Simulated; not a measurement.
Ionisation ladder of krypton, from Kr to Kr21+. Each ion is in the ground configuration listed by NIST, and IE = E(next ion) - E(this ion). Calculated with a radial shooting solver on a logarithmic mesh with Libxc functionals: scalar-relativistic Kohn-Sham, PBE, spin-polarised, spherical densities, finite nucleus; open shells are filled with parallel spins first; Fermi nuclear charge, rms radius 4.1884 fm.

species	configuration	E (hartree)	IE, Delta-SCF (eV)	-e(HOMO) (eV)	HOMO	<r> HOMO (bohr)	IE, NIST (eV)	kind	error (eV)
Kr	[Kr]	-2790.24145	14.071	9.247	4p	1.95	14.000	exp.	+0.071
Kr+	[Ar] 3d10 4s2 4p5	-2789.72436	24.377	19.080	4p down	1.83	24.360	exp.	+0.017
Kr2+	[Ar] 3d10 4s2 4p4	-2788.82853	35.396	29.800	4p down	1.75	35.84	exp.	-0.442
Kr3+	[Ar] 3d10 4s2 4p3	-2787.52774	51.109	44.718	4p up	1.65	50.9	exp.	+0.259
Kr4+	[Ar] 3d10 4s2 4p2	-2785.64951	64.236	57.609	4p up	1.59	64.7	semi-emp.	-0.454
Kr5+	[Ar] 3d10 4s2 4p1	-2783.28889	77.687	70.940	4p up	1.54	78.5	semi-emp.	-0.803
Kr6+	[Ar] 3d10 4s2	-2780.43394	109.85	102.32	4s	1.36	109.13	theory	+0.7
Kr7+	[Ar] 3d10 4s1	-2776.39716	127.32	119.50	4s up	1.33	125.80	exp.	+1.5
Kr8+	[Ar] 3d10	-2771.71817	233.20	215.24	3d	0.541	233	semi-emp.	+0.2
Kr9+	[Ar] 3d9	-2763.14829	270.32	251.52	3d down	0.526	268	theory	+2.3
Kr10+	[Ar] 3d8	-2753.21424	309.06	289.48	3d down	0.512	308	theory	+1.1
Kr11+	[Ar] 3d7	-2741.85648	349.31	329.00	3d down	0.499	350	theory	-0.7
Kr12+	[Ar] 3d6	-2729.01940	390.96	369.98	3d down	0.487	391	theory	0.0
Kr13+	[Ar] 3d5	-2714.65179	447.13	424.60	3d up	0.471	446	theory	+1.1
Kr14+	[Ar] 3d4	-2698.21999	493.31	470.05	3d up	0.460	492	theory	+1.3
Kr15+	[Ar] 3d3	-2680.09122	540.89	516.95	3d up	0.450	540	theory	+0.9
Kr16+	[Ar] 3d2	-2660.21377	589.80	565.22	3d up	0.441	591	theory	-1.2
Kr17+	[Ar] 3d1	-2638.53907	639.91	614.76	3d up	0.432	640	theory	-0.1
Kr18+	[Ar]	-2615.02266	789.60	766.46	3p	0.465	785.32	semi-emp.	+4.3
Kr19+	[Ne] 3s2 3p5	-2586.00528	836.31	813.14	3p down	0.460	832	semi-emp.	+4.7
Kr20+	[Ne] 3s2 3p4	-2555.27133	882.72	859.80	3p down	0.454	883	semi-emp.	-0.1
Kr21+	[Ne] 3s2 3p3	-2522.83185	945.10	920.59	3p up	0.448	945	semi-emp.	+0.1

Reference values: NIST Atomic Spectra Database (exp. = measured, semi-emp. = semi-empirical, theory = theoretical value adopted there). Errors are taken from the NIST values before rounding. The ionisation energy per charge of the ion left behind rises most, in proportion, at Kr8+ ([Ar] 3d10), from 15.915 to 25.911 eV. Against the entries that are not theoretical the mean signed error is 0.0 % and the largest -1.2 %. Open shells are spherical and high-spin; term and fine-structure splittings are not resolved.

Cost: 23 timed runs behind this took 0.09 to 0.16 s of wall time each (median 0.12 s), on one thread (processor not recorded).
